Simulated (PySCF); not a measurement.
One of the candidates below gave these computed data.

All candidates are C6H6N2S.

| technique | computed result |
| --- | --- |
| Triplet | lowest triplet excitation (Tamm–Dancoff): 3.32 eV [TDA PBE0/def2-SVPD] |
| 13C NMR | chemical shifts (computed TMS as zero) by class: 194.3 (1 C), 158.7 (1 C), 94.6 (1 C), 81.3 (1 C), 19.7 (1 C), 5.3 (1 C) ppm [GIAO PBE0/pcSseg-1] |
| NMR, other nuclei | isotropic shieldings of nuclei other than C and H, by class: -74 (1 N), -63 (1 N), 71 (1 S) ppm [GIAO PBE0/pcSseg-1] |
| Rotational structure | rotational constants A, B, C: 4.005, 0.701, 0.601 GHz [GFN2-xTB] |
| Dipole | 1.35 D [PBE0/def2-SVPD] |
| 1H NMR | chemical shifts (computed TMS as zero) by class: 2.94 (3 H), 2.32 (3 H) ppm [GIAO PBE0/pcSseg-1] |
| Polarisability | 107.9 au [PBE0/def2-SVPD] |
| UV, first state | lowest singlet excitation: 4.89 eV (253 nm, f = 0.201) [TDDFT PBE0/def2-SVPD] |

The electronic properties come from PySCF, for the isolated species, density fitting. Levels stand in brackets. Geometry: GFN2-xTB; no solvent, vibrations or thermal averaging. NMR classes are plain means over equivalent atoms (diastereotopic ones count apart unless rotation or inversion swaps them), as if these changed places fast.

Question: Which candidate is it?
A. `CC#Cc1nsc(C)n1`
B. `C#CCNc1ccns1`
C. `C=Cc1nnsc1C=C`
D. `C=C/C=C\c1cnsn1`
E. `Nc1csc2cc[nH]c12`

Answer: A. It is `CC#Cc1nsc(C)n1`. Numbering: `[CH3:1][C:2]#[C:3][c:4]1[n:5][s:6][c:7]([CH3:8])[n:9]1`. Its formula, C6H6N2S, gives 5 degrees of unsaturation: 1 ring and 4 π bonds in the structure found (Kekulé form). 6 carbons fall into 6 classes; from least to most shielded: substituted aromatic carbon [C7] (194.3 ppm), substituted aromatic carbon [C4] (158.7 ppm), alkyne carbon [C2] (94.6 ppm), alkyne carbon [C3] (81.3 ppm), benzylic-type carbon [C8] (19.7 ppm), propargylic carbon [C1] (5.3 ppm). Hydrogen classes from least to most shielded: 3 H on a benzylic-type carbon, C8 (2.94 ppm), 3 H on a propargylic carbon, C1 (2.32 ppm). The other shieldings belong to: -74 ppm, pyridine-type nitrogen [N9]; -63 ppm, pyridine-type nitrogen [N5]; 71 ppm, ring sulfur [S6]. S1 is mainly HOMO→LUMO (weight 0.93); the largest Löwdin shares of the orbital it empties are 0.21 on the ring sulfur, 0.21 on an alkyne carbon, 0.17 on an alkyne carbon and 0.14 on a pyridine-type nitrogen, of the orbital it fills 0.22 on a pyridine-type nitrogen, 0.21 on the ring sulfur, 0.16 on a substituted aromatic carbon and 0.13 on a substituted aromatic carbon. By its constants the optimised geometry is an asymmetric top.

The others, at the same levels:
- `C=Cc1nnsc1C=C` fails: its computed 13C shifts are 160.2 (1 C), 155.5 (1 C), 131.7 (1 C), 130.7 (1 C), 130.5 (1 C), 129.9 (1 C) ppm, 1H shifts are 7.58 (1 H), 7.10 (1 H), 7.05 (1 H), 6.23 (1 H), 6.15 (1 H), 5.91 (1 H) ppm and rotational constant A is 2.176 GHz (against 4.005 GHz).
- `C#CCNc1ccns1` fails: its computed 13C shifts are 183.8 (1 C), 159.9 (1 C), 105.6 (1 C), 84.3 (1 C), 78.7 (1 C), 39.9 (1 C) ppm, 1H shifts are 8.03 (1 H), 6.32 (1 H), 4.06 (1 H), 3.95 (2 H), 1.58 (1 H) ppm and rotational constant A is 2.969 GHz (against 4.005 GHz).
- `Nc1csc2cc[nH]c12` fails: its computed 13C shifts are 134.3 (1 C), 134.1 (1 C), 133.1 (1 C), 123.2 (1 C), 107.6 (1 C), 104.2 (1 C) ppm, 1H shifts are 7.44 (1 H), 6.84 (1 H), 6.56 (1 H), 5.83 (1 H), 3.15 (2 H) ppm and rotational constant A is 2.110 GHz (against 4.005 GHz).
- `C=C/C=C\c1cnsn1` fails: its computed 13C shifts are 163.4 (1 C), 155.6 (1 C), 146.6 (1 C), 145.0 (1 C), 133.3 (1 C), 122.4 (1 C) ppm, 1H shifts are 9.56 (1 H), 8.46 (1 H), 6.78 (1 H), 6.76 (1 H), 5.95 (1 H), 5.90 (1 H) ppm and rotational constant A is 3.711 GHz (against 4.005 GHz).

Each candidate is one conformer, not necessarily the lowest. Dipoles, sizes and rotational constants follow the conformer. The torsions of the flexible species, by atom-mapped SMILES:
- `[CH2:1]=[CH:2][c:3]1[n:4][n:5][s:6][c:7]1[CH:8]=[CH2:9]`: C1–C2–C3–N4 0°, S6–C7–C8–C9 0°
- `[CH:1]#[C:2][CH2:3][NH:4][c:5]1[cH:6][cH:7][n:8][s:9]1`: C2–C3–N4–C5 -73°, C3–N4–C5–C6 165°
- `[NH2:1][c:2]1[cH:3][s:4][c:5]2[cH:6][cH:7][nH:8][c:9]12`: H–N1–C2–C3 144°, H–N1–C2–C3 16°
- `[CH2:1]=[CH:2]/[CH:3]=[CH:4]\[c:5]1[cH:6][n:7][s:8][n:9]1`: C1–C2–C3–C4 180°, C3–C4–C5–C6 180°

Timing: 7 timed runs behind this (inputs of 15 atoms) needed 26 s to 2 min of wall time each (median 82 s), on one thread of various AMD EPYC, Arm Neoverse and Intel Xeon processors (where recorded). Of these: PBE0/pcSseg-1 NMR shielding (5 runs), 26 s to 2 min each; TDDFT PBE0/def2-SVPD, 86 s. The times give a sense of scale, and aren't a controlled comparison. Some hosts were shared with other jobs.
